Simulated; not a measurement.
Starting geometry of a relaxation: C2H2F2Si (intended: SMILES FC1=C[Si@@H]1F), H6 moved onto Si4.

```xyz
7

F      1.9372     1.5313     0.2334
C      1.1142     0.4669     0.0544
C      0.9756    -0.9339    -0.3051
Si    -0.5056    -0.1350     0.0828
F     -1.3547     0.4873    -1.2344
H     -1.1449    -1.4066    -0.2850
H     -1.0219    -0.0100     1.4539
```
Charge 0, spin multiplicity 1.

Question: What does the optimisation end at, by PBE/def2-TZVP, restricted?

Answer: After 15 energy evaluations the energy has fallen by 106.8 kcal/mol and it rearranges, SMILES FC#C[SiH2]F. Against the start: No longer counted as bonds: C2–Si4 (1.73 → 3.03 Å). The end point (Cs): minimum.

Final geometry:
```xyz
7

F      3.0172     1.1269     0.1140
C      1.8222     0.6774     0.0720
C      0.6835     0.2499     0.0308
Si    -1.0082    -0.4029    -0.0080
F     -1.8326     0.3097    -1.2008
H     -0.9817    -1.8660    -0.2814
H     -1.7005    -0.0950     1.2734
```

Another start of this set ends 60.3 kcal/mol lower at this level (C#C[SiH](F)F; Cs). Bonds are judged by distance (1.2 times the sum of covalent radii, 1.32 for bridging hydrogen, 1.5 where pieces are held stiffly; atoms across a flat four-ring of two O, N, S or halogen bridges, and doubly bridged s-block atoms, are not joined).
